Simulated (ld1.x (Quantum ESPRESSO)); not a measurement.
**Cutoff test, polonium (Po), TM**

```json
{
 "Element": "Po (Z = 84)",
 "Generator": "ld1.x (Quantum ESPRESSO) 7.5",
 "Type": "norm-conserving Troullier–Martins (Kleinman–Bylander form)",
 "Functional": "PBE",
 "Relativity": "fully relativistic",
 "Frozen core": "[Xe] 4f14 5d10",
 "Valence charge": "6",
 "Reference configuration": "6s2 6p3.5 (charge +0.5)",
 "Partial waves": "6p (bound): rc 1.75 bohr; 6s (bound): rc 1.45 bohr",
 "Local potential": "the s channel",
 "Core correction": "a·sin(br)/r model core, default radius (core density twice the valence density)"
}
```

Open shells are filled in proportion to 2j + 1 (rel_dist='average').

The pseudo-atom Hamiltonian at the reference potential is diagonalised in spherical Bessel functions j_l(qr) that vanish at 20 bohr, with q² up to the cutoff. All-electron valence levels (Ry): 6p1/2 -0.8147, 6p3/2 -0.6228, 6s -1.5216.

**Question.** How do the lowest levels (Ry) of each channel move with the cutoff, and are there ghosts?

**Answer.**

| cutoff (Ry) | p1/2 #1 | p1/2 #2 | p3/2 #1 | p3/2 #2 | s #1 | s #2 | d #1 | d #2 | f #1 | Σ f·Δε (mRy) |
| --- | --- | --- | --- | --- | --- | --- | --- | --- | --- | --- |
| 8 | -0.7777 | -0.0958 | -0.3602 | -0.0517 | -1.3444 | -0.1814 | -0.1621 | -0.0056 | 0.0310 | 1009.5 |
| 12 | -0.7996 | -0.0995 | -0.4315 | -0.0615 | -1.3662 | -0.1839 | -0.1650 | -0.0061 | 0.0310 | 774.2 |
| 21 | -0.8030 | -0.1002 | -0.5554 | -0.0759 | -1.4169 | -0.1907 | -0.1788 | -0.0083 | 0.0310 | 380.1 |
| 30 | -0.8113 | -0.1009 | -0.6106 | -0.0819 | -1.4874 | -0.2023 | -0.1819 | -0.0087 | 0.0310 | 100.6 |
| 40 | -0.8136 | -0.1013 | -0.6215 | -0.0832 | -1.5134 | -0.2089 | -0.1823 | -0.0088 | 0.0310 | 20.6 |
| 50 | -0.8138 | -0.1013 | -0.6220 | -0.0833 | -1.5143 | -0.2093 | -0.1840 | -0.0091 | 0.0310 | 17.5 |
| 70 | -0.8145 | -0.1013 | -0.6221 | -0.0833 | -1.5185 | -0.2095 | -0.1850 | -0.0092 | 0.0310 | 8.0 |
| 90 | -0.8146 | -0.1013 | -0.6225 | -0.0833 | -1.5190 | -0.2095 | -0.1851 | -0.0092 | 0.0310 | 5.9 |
| 110 | -0.8147 | -0.1014 | -0.6226 | -0.0833 | -1.5204 | -0.2097 | -0.1854 | -0.0092 | 0.0310 | 2.8 |
| 160 | -0.8147 | -0.1014 | -0.6228 | -0.0833 | -1.5211 | -0.2098 | -0.1855 | -0.0093 | 0.0310 | 0.9 |
| 200 | -0.8147 | -0.1014 | -0.6228 | -0.0833 | -1.5214 | -0.2098 | -0.1855 | -0.0093 | 0.0310 | 0.3 |
| 400 | -0.8147 | -0.1014 | -0.6228 | -0.0833 | -1.5215 | -0.2098 | -0.1855 | -0.0093 | 0.0310 | 0.0 |

Result: ghost state, extra bound levels that the all-electron valence spectrum of the same l lacks: d at -2.52 eV (a true bound ghost makes a file unfit for plane-wave use); 10 mRy is reached at 70 Ry and 1 mRy at 160 Ry.

Its largest configuration-test error is -356 meV.

The run behind this took 1.9 s on one thread (processor not recorded).
